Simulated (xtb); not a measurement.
xtb input (GFN-FF):

```bash
xtb mol.xyz --gfnff --opt tight --chrg 0 --uhf 2
```
mol.xyz:
```
2

Ir    -0.00000000    -0.00000000    -0.01998718
H      0.00000000     0.00000000     1.53901255
```

Output:

```
           -------------------------------------------------
          |                Calculation Setup                |
           -------------------------------------------------

          ==================== Thresholds ====================
          CN  :   150.00000
          rep :   500.00000
          disp:  2500.00000
          HB1 :   250.00000
          HB2 :   450.00000

          Pauling EN used:
          Z : 1  EN :  2.20
          Z :77  EN :  2.20
          electric field strengths (au): 0.000

           -------------------------------------------------
          |           Force Field Initialization            |
           -------------------------------------------------

          distances ...
          ----------------------------------------
          generating topology and atomic info file ...
          pair mat ...
          computing topology distances matrix with Floyd-Warshall algo ...
          making topology EEQ charges ...
          #fragments for EEQ constrain: 1
          ----------------------------------------
          generating topology and atomic info file ...
          pair mat ...
          computing topology distances matrix with Floyd-Warshall algo ...
          making topology EEQ charges ...
          #fragments for EEQ constrain: 1
          rings ...
          # BATM   0
          # H in HB   1

  atom   neighbors  erfCN metchar sp-hybrid imet pi  qest     coordinates
    1  Ir      1    0.95   0.01         2    2    0   0.140   -0.000000   -0.000000   -0.037770
    2  H       1    0.95   0.01         0    0    0  -0.140    0.000000    0.000000    2.908312

          #atoms :   2
          #bonds :   1
          #angl  :   0
          #tors  :   0
          #nmol  :   1
          #optfrag :   1
           -------------------------------------------------
          |                   G F N - F F                   |
          |          A general generic force-field          |
          |                  Version 1.0.3                  |
           -------------------------------------------------
          Number of HB bonds (bound hydrogen)     0
          Number of HB bonds (unbound hydrogen)   0
          Number of XB bonds                      0

 E+G (total)                   0 d,  0 h,  0 min,  0.000 sec
 distance/D3 list               ...        0 min,  0.000 sec (  1.210%)
 non bonded repulsion           ...        0 min,  0.000 sec (  9.877%)
 dCN                            ...        0 min,  0.000 sec (  2.033%)
 EEQ energy and q               ...        0 min,  0.000 sec ( 13.100%)
 D3                             ...        0 min,  0.000 sec ( 19.524%)
 EEQ gradient                   ...        0 min,  0.000 sec (  6.520%)
 bonds                          ...        0 min,  0.000 sec (  6.761%)
 bend and torsion               ...        0 min,  0.000 sec (  1.062%)
 bonded ATM                     ...        0 min,  0.000 sec (  3.459%)
 HB/XB (incl list setup)        ...        0 min,  0.000 sec ( 13.635%)

         :::::::::::::::::::::::::::::::::::::::::::::::::::::
         ::                     SUMMARY                     ::
         :::::::::::::::::::::::::::::::::::::::::::::::::::::
         :: total energy              -0.076447418569 Eh    ::
         :: gradient norm              0.005794597841 Eh/a0 ::
         ::.................................................::
         :: bond energy               -0.073717226333 Eh    ::
         :: angle energy               0.000000000000 Eh    ::
         :: torsion energy             0.000000000000 Eh    ::
         :: repulsion energy           0.002503457798 Eh    ::
         :: electrostat energy        -0.004945683462 Eh    ::
         :: dispersion energy         -0.000287966571 Eh    ::
         :: HB energy                  0.000000000000 Eh    ::
         :: XB energy                  0.000000000000 Eh    ::
         :: bonded atm energy          0.000000000000 Eh    ::
         :: external energy            0.000000000000 Eh    ::
         :: add. restraining           0.000000000000 Eh    ::
         :: total charge              -0.000000000000 e     ::
         :::::::::::::::::::::::::::::::::::::::::::::::::::::

      -----------------------------------------------------------
     |                   =====================                   |
     |                        A N C O P T                        |
     |                   =====================                   |
     |               Approximate Normal Coordinate               |
     |                Rational Function Optimizer                |
      -----------------------------------------------------------
      -----------------------------------------------------------
     |                   =====================                   |
     |                        A N C O P T                        |
     |                   =====================                   |
     |               Approximate Normal Coordinate               |
     |                Rational Function Optimizer                |
      -----------------------------------------------------------

          ...................................................
          :                      SETUP                      :
          :.................................................:
          :   optimization level             tight          :
          :   max. optcycles                   200          :
          :   ANC micro-cycles                  20          :
          :   degrees of freedom                 1          :
          :.................................................:
          :   RF solver                   davidson          :
          :   write xtbopt.log                true          :
          :   linear (good luck)              true          :
          :   energy convergence         0.1000000E-05 Eh   :
          :   grad. convergence          0.8000000E-03 Eh/α :
          :   maxmium RF displ.          1.0000000          :
          :   Hlow (freq-cutoff)         0.1000000E-01      :
          :   Hmax (freq-cutoff)         5.0000000          :
          :   S6 in model hess.         20.0000000          :
          ...................................................

generating ANC from exact Hessian ...
Using GFN-FF Lindh-Hessian
 Shifting diagonal of input Hessian by    0.0000000000000000
 Lowest  eigenvalues of input Hessian
    0.000000    0.000000    0.000000    0.000000    0.000000    0.365885
 Highest eigenvalues
    0.000000    0.000000    0.000000    0.000000    0.000000    0.365885

........................................................................
.............................. CYCLE    1 ..............................
........................................................................
     iter. time                 ...        0 min,  0.000 sec
 * total energy  :    -0.0764474 Eh     change        0.0000000E+00 Eh
   gradient norm :     0.0057946 Eh/α   predicted     0.0000000E+00 (   0.00%)
   displ. norm   :     0.0158333 α      lambda       -0.9174820E-04
   maximum displ.:     0.0158333 α      in ANC's #1, #1, #1, ...

........................................................................
.............................. CYCLE    2 ..............................
........................................................................
     iter. time                 ...        0 min,  0.000 sec
 * total energy  :    -0.0765096 Eh     change       -0.6221225E-04 Eh
   gradient norm :     0.0020785 Eh/α   predicted    -0.4588518E-04 ( -26.24%)
   displ. norm   :     0.0088553 α      lambda       -0.1840277E-04
   maximum displ.:     0.0088553 α      in ANC's #1, #1, #1, ...

........................................................................
.............................. CYCLE    3 ..............................
........................................................................
     iter. time                 ...        0 min,  0.000 sec
 * total energy  :    -0.0765190 Eh     change       -0.9347906E-05 Eh
   gradient norm :     0.0000369 Eh/α   predicted    -0.9203601E-05 (  -1.54%)
   displ. norm   :     0.0002402 α      lambda       -0.6376275E-08
   maximum displ.:     0.0002402 α      in ANC's #1, #1, #1, ...

........................................................................
.............................. CYCLE    4 ..............................
........................................................................
     iter. time                 ...        0 min,  0.000 sec
 * total energy  :    -0.0765190 Eh     change       -0.2257157E-08 Eh
   gradient norm :     0.0000181 Eh/α   predicted    -0.2955067E-08 (  30.92%)
   displ. norm   :     0.0000791 α      lambda       -0.3164735E-08
   maximum displ.:     0.0000791 α      in ANC's #1, #1, #1, ...

   *** GEOMETRY OPTIMIZATION CONVERGED AFTER 4 ITERATIONS ***

------------------------------------------------------------------------
 total energy gain   :        -0.0000716 Eh       -0.0449 kcal/mol
 total RMSD          :         0.0176272 a0        0.0093 Å
 total power (kW/mol):        -0.0469718 (step) -620.4990 (real)
------------------------------------------------------------------------

 ANCopt (total)                0 d,  0 h,  0 min,  0.000 sec
 optimizer setup                ...        0 min,  0.000 sec ( 12.706%)
 model hessian                  ...        0 min,  0.000 sec (  3.144%)
 ANC generation                 ...        0 min,  0.000 sec ( 14.895%)
 coordinate transformation      ...        0 min,  0.000 sec (  2.491%)
 single point calculation       ...        0 min,  0.000 sec ( 13.348%)
 optimization log               ...        0 min,  0.000 sec ( 13.530%)
 hessian update                 ...        0 min,  0.000 sec (  1.261%)
 rational function              ...        0 min,  0.000 sec ( 13.702%)

================
 final structure:
================
2
 xtb: 6.7.1 (edcfbbe)
Ir          -0.00000000000000        0.00000000000000       -0.02931511813047
H            0.00000000000000        0.00000000000000        1.54834048813047
Note: The following floating-point exceptions are signalling: IEEE_UNDERFLOW_FLAG IEEE_DENORMAL
normal termination of xtb

 Bond Distances (Angstroems)
 ---------------------------
Ir1-H2=1.5777        H2-Ir1=1.5777
 Ir H  Rav=1.5777 sigma=0.0000  Rmin=1.5777  Rmax=1.5777     1

 selected bond angles (degree)
 --------------------

 selected dihedral angles (degree)
 ---------------------------------

           -------------------------------------------------
          |                Final Singlepoint                |
           -------------------------------------------------
         :::::::::::::::::::::::::::::::::::::::::::::::::::::
         ::                     SUMMARY                     ::
         :::::::::::::::::::::::::::::::::::::::::::::::::::::
         :: total energy              -0.076518980979 Eh    ::
         :: gradient norm              0.000018113451 Eh/a0 ::
         ::.................................................::
         :: bond energy               -0.073476412625 Eh    ::
         :: angle energy               0.000000000000 Eh    ::
         :: torsion energy             0.000000000000 Eh    ::
         :: repulsion energy           0.002154739273 Eh    ::
         :: electrostat energy        -0.004907802125 Eh    ::
         :: dispersion energy         -0.000289505501 Eh    ::
         :: HB energy                  0.000000000000 Eh    ::
         :: XB energy                  0.000000000000 Eh    ::
         :: bonded atm energy          0.000000000000 Eh    ::
         :: external energy            0.000000000000 Eh    ::
         :: add. restraining           0.000000000000 Eh    ::
         :: total charge               0.000000000000 e     ::
         :::::::::::::::::::::::::::::::::::::::::::::::::::::

           -------------------------------------------------
          |                Property Printout                |
           -------------------------------------------------

molecular dipole:
                 x           y           z       tot (Debye)
 q only:       -0.000       0.000      -0.269       0.683
           -------------------------------------------------
          |                Geometry Summary                 |
           -------------------------------------------------

      molecular mass/u    :      193.2239924
   center of mass at/Å    :       -0.0000000       0.0000000      -0.0210854
  moments of inertia/u·Å² :        0.1566257E-59   0.2495675E+01   0.2495675E+01
rotational constants/cm⁻¹ :        0.1076300E+62   0.6754738E+01   0.6754738E+01

optimized geometry written to: xtbopt.xyz

           -------------------------------------------------
          | TOTAL ENERGY               -0.076518980979 Eh   |
          | GRADIENT NORM               0.000018113451 Eh/α |
           -------------------------------------------------
########################################################################
[WARNING] Runtime exception occurred
-1- gfnff_setup: Could not read topology file.
########################################################################

------------------------------------------------------------------------
------------------------------------------------------------------------
 total:
 SCF:
 ANC optimizer:
```
